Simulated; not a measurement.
Ideal-gas functions of CH3NSSi (`SC1=N[SiH2]1`) at 500 K and 1 bar, from a frequency run at PBE0-D4/def2-TZVP.

Molar mass 89.19 g/mol, point group Cs (symmetry number 1), electronic degeneracy 1, moments of inertia 27.808, 202.421, 224.011 u Å². Harmonic wavenumbers (cm⁻¹, unscaled): 253, 290, 410, 494, 572, 615, 661, 738, 873, 964, 1112, 1573, 2264, 2282, 2649.

Use S(trans) = R[1.5 ln M + 2.5 ln T − 1.1517]; rotational temperatures θ = 24.2544 K / I; S(rot) = R[ln(√π/σ · √(T³/θAθBθC)) + 1.5]; for each mode x = 1.438777 ν̃/T, S = R[x/(eˣ − 1) − ln(1 − e⁻ˣ)] and H = RT x/(eˣ − 1); 1 cm⁻¹ = 0.0119627 kJ/mol; R = 8.31446 J/(mol·K).

By hand: the entropy, in J/(mol·K).

Translation 175.6. Rotation: θ = 0.8722, 0.1198, 0.1083 K, giving 113.4. Vibration, mode by mode: 11.13, 10.06, 7.41, 6.06, 5.05, 4.58, 4.12, 3.46, 2.55, 2.07, 1.48, 0.50, 0.09, 0.09, 0.04, in all 58.7. Electronic 0.0. Sum 347.7 J/(mol·K).

By hand: H − E and G − E in kJ/mol, counted from the electronic energy.

Zero-point energy ½ × 15750 × 0.0119627 = 94.2; thermal vibration 17.8; translation, rotation and pV give 4 RT = 16.6. H − E = 128.6 kJ/mol, and G − E = 128.6 − 500 × 347.7/1000 = -45.2 kJ/mol.

Vibration gives 17 % of the entropy. The sum counts one conformer and one mirror image; others add a mixing term.

Wall times of runs on this molecule (7 atoms): PBE0-D4/def2-TZVP relaxation, 25 s; PBE0-D4/def2-TZVP vibrational analysis, 94 s. They ran on 2 threads of Arm Neoverse V1. The hosts were shared, and the program was a development build.
